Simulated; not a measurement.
Molecule: SiAsH$_{4}$, charge 0, multiplicity 2. SMILES: [SiH2][AsH2]
Geometry from a B3LYP-D3(BJ)/def2-TZVP optimisation:
```
Si
H 1 1.4898
H 1 1.4898 2 107.93
As 1 2.3749 2 108.49 3 117.37
H 4 1.5241 1 94.33 2 168.24
H 4 1.5241 5 93.15 1 94.58
```
Charge 0, spin multiplicity 2.

Wanted: atomisation energy, in kcal/mol. Conventions: no dispersion term unless named; LANL2DZ with its own core potentials from Na on; non-relativistic; no spin-orbit coupling; open shells spin-unrestricted; six Cartesian d functions in 6-31G* and its kin unless marked 5d; atomisation electronic, to ground-state atoms. First-principles rows: single points at B3LYP-D3(BJ) geometries.

| species | coefficient | E at B3LYP/6-31G* with LANL2DZ past Ar, Eh | E at PBE0/def2-TZVPD, Eh |
|---|---|---|---|
| [SiH2][AsH2] (SiAsH4) | -1 | -297.95860 | -2527.33445 |
| As atom | +1 | -6.06414 | -2235.53925 |
| H atom | +4 | -0.50027 | -0.50104 |
| Si atom | +1 | -289.37173 | -289.24952 |

 1 Eh = 627.5095 kcal/mol.

Q: Work the quantity out at each level.

A: 
- B3LYP/6-31G* with LANL2DZ past Ar: the sum of coefficient times E is 0.52165 Eh, or 327.34 kcal/mol. Result: 327.3 kcal/mol.
- PBE0/def2-TZVPD: the sum of coefficient times E is 0.54152 Eh, or 339.81 kcal/mol. Result: 339.8 kcal/mol.
